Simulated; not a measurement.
Results of a calculation; reference values are marked as such.
Species: the gold ion Au4+. Configuration: [Kr] 4d10 4f14 5s1.75 5p6 5d7 6p0.25 (fractional occupations, a model configuration).

Code: a radial shooting solver on a logarithmic mesh with Libxc functionals. Model: Dirac Kohn-Sham, BP86, spin-unpolarised, spherical densities, point nucleus; open shells fill j = l - 1/2 first.

Energy parts (eV):
part                       energy
total                  -518243.75
kinetic                 595650.81
electron-nucleus      -1301510.01
Hartree                 197569.80
exchange-correlation     -9954.35

Orbitals (lengths in bohr, moments of r in powers of bohr; <r^-3> diverges for s and p1/2):
orbital,occ.,eigenvalue (eV),<r^-3>
1s1/2,2,-80721.80,-
2s1/2,2,-14276.17,-
2p1/2,2,-13690.72,-
2p3/2,4,-11854.14,20520
3s1/2,2,-3411.499,-
3p1/2,2,-3148.602,-
3p3/2,4,-2743.326,4770
3d3/2,4,-2307.511,832.7
3d5/2,6,-2220.437,690.7
4s1/2,2,-783.6248,-
4p1/2,2,-671.5456,-
4p3/2,4,-574.3383,1147
4d3/2,4,-391.1577,179.6
4d5/2,6,-373.0564,145.6
5s1/2,1.75,-162.1406,-
4f5/2,6,-138.1677,30.35
4f7/2,8,-134.3451,28.83
5p1/2,2,-125.3764,-
5p3/2,4,-108.2248,200.0
5d3/2,4,-57.5236,20.66
5d5/2,3,-55.4859,16.49
6s1/2,0,-45.2891,-
6p1/2,0.25,-36.0017,-
6p3/2,0,-33.1707,33.93
5f5/2,0,-18.5477,0.5822
5f7/2,0,-18.4810,0.5612

The highest occupied level is 6p1/2 at -36.002 eV. The configuration is held as typed, so some empty levels lie below it. Summed over all electrons, <r^2> = 34.69 bohr^2, which gives a Langevin (diamagnetic) susceptibility term of -27.5 x 10^-6 cm^3/mol.

Cost: the calculation behind this took 0.26 s (wall time) on one thread of Arm Neoverse N1. The host was shared with other jobs.
